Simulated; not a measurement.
Q: Method: scalar-relativistic Kohn-Sham, LDA (Slater exchange, Perdew-Wang correlation), spin-unpolarised, spherical densities, finite nucleus; Fermi nuclear charge, rms radius of each element as measured or else 0.836 A^(1/3) + 0.57 fm; computed with a radial shooting solver on a logarithmic mesh with Libxc functionals. Response by self-consistent Sternheimer equations with the Hartree and adiabatic LDA kernel, the relativistic mass of each level held fixed and spin-orbit coupling left out. For heavy and open-shell atoms this level of theory can miss by tens of per cent. Estimate the static dipole polarisabilities of Lr5+ ([Rn] 5f12) and Lr+ ([Rn] 5f14 7s2) and the C6 coefficients of the three pairs.

A: alpha = 3.913 and 45.87 bohr^3; C6 = 23.82 (Lr5+-Lr5+), 80.32 (Lr5+-Lr+), 466.9 (Lr+-Lr+) hartree bohr^6.

Timing: of two timed runs behind this, the shorter took 1.1 s of wall time and the longer 1.3 s, on one thread (processor not recorded).
